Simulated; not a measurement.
Results of a calculation; reference values are marked as such.
Md+, 100 electrons, occupied as [Rn] 5f13 7s1 (the NIST ground configuration). Level of theory: scalar-relativistic Kohn-Sham, PBE, spin-unpolarised, spherical densities, finite nucleus; Fermi nuclear charge, rms radius 5.89 fm (estimated from 0.836 A^(1/3) + 0.57 fm) (a radial shooting solver on a logarithmic mesh with Libxc functionals).

Normalised radial functions P(r) = r R(r), r in bohr:

r	6s	6p	7s
0.0008021	0.0819	0.0022	0.0254
0.0009338	0.0893	0.0028	0.0276
0.001096	0.0974	0.0036	0.0302
0.001286	0.1058	0.0047	0.0328
0.001509	0.1143	0.0060	0.0354
0.001771	0.1228	0.0076	0.0380
0.002078	0.1309	0.0098	0.0405
0.002439	0.1384	0.0125	0.0428
0.002862	0.1446	0.0159	0.0448
0.003332	0.1489	0.0200	0.0461
0.00391	0.1510	0.0253	0.0467
0.004588	0.1498	0.0320	0.0464
0.005384	0.1443	0.0401	0.0447
0.006319	0.1336	0.0501	0.0413
0.007415	0.1164	0.0620	0.0360
0.008701	0.0921	0.0759	0.0285
0.01021	0.0598	0.0919	0.0185
0.01189	0.0220	0.1087	0.0068
0.01395	-0.0247	0.1274	-0.0076
0.01637	-0.0760	0.1457	-0.0235
0.01921	-0.1280	0.1618	-0.0396
0.02254	-0.1749	0.1727	-0.0542
0.02646	-0.2088	0.1749	-0.0646
0.03105	-0.2207	0.1640	-0.0683
0.03643	-0.2019	0.1361	-0.0625
0.04241	-0.1501	0.0913	-0.0464
0.04977	-0.0601	0.0251	-0.0185
0.05841	0.0570	-0.0556	0.0178
0.06854	0.1796	-0.1392	0.0557
0.08044	0.2755	-0.2077	0.0853
0.09439	0.3082	-0.2388	0.0953
0.1108	0.2492	-0.2123	0.0767
0.13	0.0952	-0.1197	0.0288
0.1513	-0.1084	0.0184	-0.0344
0.1776	-0.3141	0.1802	-0.0978
0.2084	-0.4222	0.3023	-0.1303
0.2446	-0.3621	0.3261	-0.1102
0.287	-0.1257	0.2199	-0.0354
0.3368	0.2103	0.0020	0.0692
0.3952	0.5036	-0.2541	0.1577
0.4638	0.6072	-0.4435	0.1834
0.54	0.4581	-0.4770	0.1281
0.6336	0.0733	-0.3224	-0.0002
0.7436	-0.4122	-0.0111	-0.1512
0.8726	-0.8308	0.3606	-0.2627
1.024	-1.0621	0.6848	-0.2878
1.202	-1.0744	0.8847	-0.2116
1.41	-0.9157	0.9341	-0.0521
1.655	-0.6729	0.8528	0.1514
1.927	-0.4405	0.6980	0.3434
2.261	-0.2451	0.5057	0.5051
2.653	-0.1171	0.3269	0.5997
3.113	-0.0473	0.1874	0.6172
3.654	-0.0158	0.0941	0.5639
4.288	-0.0042	0.0406	0.4593
5.032	-0.0009	0.0147	0.3322
5.905	-0.0001	0.0044	0.2113
6.874	0.0000	0.0011	0.1199
8.067	0.0000	0.0002	0.0558
9.466	0.0000	0.0000	0.0214
11.11	0.0000	0.0000	0.0066

6s: eigenvalue -68.656 eV, 5 radial nodes at r = 0.0129, 0.0542, 0.140, 0.305, 0.650 bohr, <r> = 1.23 bohr, 90 % of the charge inside 1.75 bohr. 6p: eigenvalue -32.227 eV, 4 radial nodes at r = 0.0524, 0.149, 0.337, 0.747 bohr, <r> = 1.58 bohr, 90 % of the charge inside 2.31 bohr. 7s: eigenvalue -9.654 eV, 6 radial nodes at r = 0.0128, 0.0542, 0.140, 0.304, 0.634, 1.47 bohr, <r> = 3.46 bohr, 90 % of the charge inside 5.04 bohr.

The run behind this took 0.17 s of wall time on one thread of Arm Neoverse V2. The host was shared with other jobs, which can slow a run.
